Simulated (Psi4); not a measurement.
osmium atom (Os), quintet (core potentials on Os).

Input for Psi4:
```
memory 2 GB

molecule {
0 5
Os    0.00000000    0.00000000    0.00000000
}

set {
  basis def2-sv(p)
  reference uks
}

energy('cam-b3lyp')
print_variables()
```

Problem. What does this run give for the dipole moment, total energy, number of basis functions, <S^2>?

Solution. 
The dipole moment comes out as 0.00 D. The total energy is -90.471497 Ha. The number of basis functions is 25 and the <S^2> comes out as 6.001.

These values belong to the state on which the SCF converged, which isn't shown to be the lowest.
